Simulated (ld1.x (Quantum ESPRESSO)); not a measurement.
# Cutoff test, zirconium, TM

zirconium, norm-conserving Troullier–Martins (Kleinman–Bylander form), made with ld1.x (Quantum ESPRESSO) 7.5 (LDA (PZ), scalar-relativistic). Core [Ar] 3d10, reference 4s2 4p6 4d2 5s2 5p0. Waves: 4s (bound): rc 1.40 bohr; 4d (bound): rc 2.90 bohr; 4p (bound): rc 1.20 bohr. Local part: the p channel. Core correction: none.

Occupied shells without a wave of their own: 5s. They enter only through the test configuration that unscreens the potential.

The pseudo-atom Hamiltonian at the reference potential is diagonalised in spherical Bessel functions j_l(qr) that vanish at 20 bohr, with q² up to the cutoff. All-electron valence levels (Ry): 4s -4.0066, 5s -0.3378, 4d -0.2747, 4p -2.3887, 5p -0.1139.

Problem. How do the lowest levels (Ry) of each channel move with the cutoff, and are there ghosts?

Solution.

```
cutoff (Ry)     s #1     s #2    s #3     d #1     p #1     p #2    f #1    f #2  Σ f·Δε (mRy)
          8  -3.5217  -0.2889  0.0099  -0.1138  -2.0644  -0.0881  0.1033  0.2152        3339.8
         18  -3.8400  -0.3175  0.0061  -0.2689  -2.3361  -0.1115  0.1033  0.2151         704.8
         40  -3.9859  -0.3375  0.0033  -0.2746  -2.3785  -0.1138  0.1033  0.2151         107.5
         60  -3.9989  -0.3388  0.0032  -0.2747  -2.3872  -0.1145  0.1033  0.2151          26.3
        110  -4.0060  -0.3397  0.0031  -0.2747  -2.3887  -0.1146  0.1033  0.2151           1.8
        180  -4.0066  -0.3398  0.0030  -0.2747  -2.3887  -0.1146  0.1033  0.2151           0.1
        400  -4.0066  -0.3398  0.0030  -0.2747  -2.3887  -0.1146  0.1033  0.2151           0.0
```

Result: no extra level below or beside the all-electron valence levels (s, d, p, f tested); 10 mRy is reached at 80 Ry and 1 mRy at 140 Ry.

Time and hardware: the calculation behind this needed 1.7 s of wall time on one thread (processor not recorded).
